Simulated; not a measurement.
Reaction (hydrogenolysis of a C–C bond): `BC(=O)C=S` + H₂ → `BC=O` + `C=S`

Program: an electronic-structure code. Geometries: PBE0-D4/def2-TZVP. ΔE: electronic, gas phase. CCSD(T)/CBS is the MP2 limit (def2-TZVPP, def2-QZVPP) plus CCSD(T) − MP2 in def2-TZVPP, frozen cores. This one scheme is used for every species. Functionals use def2-TZVPP. Each species was taken in one conformer, which may not be the lowest. Close contacts that the SMILES don't draw, and that count in the energies: O···B 1.72 Å in `BC(=O)C=S`.

`BC(=O)C=S`:

```xyz
8

B     0.918    1.039   -0.373
C    -0.147    0.053    0.125
O    -0.118    0.939    0.992
C    -0.948   -1.154    0.088
S    -0.720   -2.329    1.160
H     2.051    0.808   -0.085
H     0.578    1.893   -1.133
H    -1.614   -1.250   -0.773
```

H₂:

```xyz
2

H    -0.178    0.094   -0.314
H     0.178   -0.094    0.314
```

`BC=O`:

Cartesian coordinates in Å:
```
B 0.043 0.088 0.749
C -0.040 0.140 -0.786
O -0.076 -1.067 -0.970
H 1.115 -0.032 1.257
H -0.971 0.012 1.371
H -0.070 0.859 -1.622
```

`C=S`:

Cartesian coordinates in Å:
```
C 0.050 0.094 0.024
S -0.677 -1.285 -0.331
H 0.398 0.325 1.032
H 0.229 0.866 -0.725
```

CCSD(T)/CBS gives -0.32 eV.

(1) Another level gave +0.05 eV. Which?
A. revPBE/def2-TZVPP
B. LDA (SPW92)/def2-TZVPP
C. BHLYP/def2-TZVPP
D. CAM-B3LYP/def2-TZVPP

Largest T1 diagnostic among the species: 0.021, so the coupled-cluster value is less sure than usual.

Answers

(1) B. LDA (SPW92) 0.05, revPBE -0.24, CAM-B3LYP -0.37, BHLYP -0.49 eV.

From r2SCAN to r2SCAN0 (25 % exact exchange), in def2-TZVPP and without D4, ΔE moves by −0.08 eV. The D4 term adds +0.10 eV with B3LYP and +0.06 eV with PBE0; it sums over pairs of atoms, weighted by their polarisabilities, and B3LYP, whose exchange is more repulsive, gets the larger term.

B3LYP here is the variant with VWN-RPA as its local correlation; programs differ in this.

CCSD(T)/CBS has its own doubt, a few kJ/mol and more with outer-core shells, so smaller differences from it don't rank the levels.

Wall-clock times of runs on species here (2 to 8 atoms): PBE0-D4/def2-TZVPP single point (4 runs), 0.05 to 2.9 s each; CCSD(T)/def2-TZVPP single point (4 runs), 0.1 to 73 s each; CCSD(T)/def2-QZVPP single point (2 runs), 0.15 to 19 s each; PBE0-D4/def2-TZVP relaxation (4 runs), 0.15 to 44 s each; MP2/def2-QZVPP single point (2 runs), 5.5 to 21 s each; PBE0-D4/def2-TZVP vibrational analysis (4 runs), 0.15 s to 2 min each. They ran on 2 threads of AMD EPYC 7B13 or Arm Neoverse V1 (where recorded). Some hosts were shared with other jobs. The program was a development build.
